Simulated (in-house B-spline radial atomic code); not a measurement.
Orbital energies and mean radii along the 99-electron series, configuration 1s2 2s2 2p6 3s2 3p6 3d10 4s2 4p6 4d10 4f14 5s2 5p6 5d10 5f5/2(6) 5f7/2(7) 6s2 6p6. The effective charge is n√(-2ε), a non-relativistic measure. Computed with a radial B-spline atomic code at the basis-set limit: Dirac-Hartree-Fock, jj configuration that fills j = l - 1/2 first, finite nuclei.

| ion | Z | energy of 5d5/2 (Eh) | mean radius of 5d5/2 (bohr) | energy of 6p1/2 (Eh) | mean radius of 6p1/2 (bohr) | energy of 6p3/2 (Eh) | mean radius of 6p3/2 (bohr) | energy of 5d3/2 (Eh) | mean radius of 5d3/2 (bohr) | effective charge of 5d5/2 |
| --- | --- | --- | --- | --- | --- | --- | --- | --- | --- | --- |
| Md2+ | 101 | -6.2925 | 0.74675 | -2.2119 | 1.3772 | -1.562 | 1.6532 | -6.9175 | 0.71942 | 17.738 |
| No3+ | 102 | -7.1265 | 0.73147 | -2.8205 | 1.324 | -2.0918 | 1.5767 | -7.7915 | 0.7044 | 18.877 |
| Lr4+ | 103 | -8.0365 | 0.71644 | -3.4894 | 1.2734 | -2.6716 | 1.5075 | -8.7446 | 0.68969 | 20.046 |
| Rf5+ | 104 | -9.0129 | 0.70177 | -4.2125 | 1.2261 | -3.296 | 1.4454 | -9.7667 | 0.67535 | 21.228 |
| Db6+ | 105 | -10.05 | 0.68752 | -4.9864 | 1.182 | -3.9619 | 1.3893 | -10.852 | 0.66144 | 22.417 |
| Sg7+ | 106 | -11.144 | 0.6737 | -5.8092 | 1.1411 | -4.6673 | 1.3385 | -11.997 | 0.64796 | 23.605 |
| Bh8+ | 107 | -12.292 | 0.66033 | -6.6796 | 1.1028 | -5.4106 | 1.2921 | -13.199 | 0.63492 | 24.791 |
| Hs9+ | 108 | -13.492 | 0.64742 | -7.5969 | 1.0671 | -6.1909 | 1.2496 | -14.455 | 0.62232 | 25.973 |
| Mt10+ | 109 | -14.742 | 0.63495 | -8.5607 | 1.0337 | -7.0071 | 1.2103 | -15.765 | 0.61016 | 27.15 |
| Ds11+ | 110 | -16.041 | 0.62292 | -9.5708 | 1.0023 | -7.8587 | 1.174 | -17.126 | 0.59841 | 28.321 |

**Question.** How does the screening of 5d5/2 change?

**Answer.** Z less the effective charge goes from 83.26 at Z = 101 to 81.68 at Z = 110.

Cost: 10 timed runs behind this needed 1.2 to 2 s of wall time each (median 1.5 s), on one thread (processor not recorded).
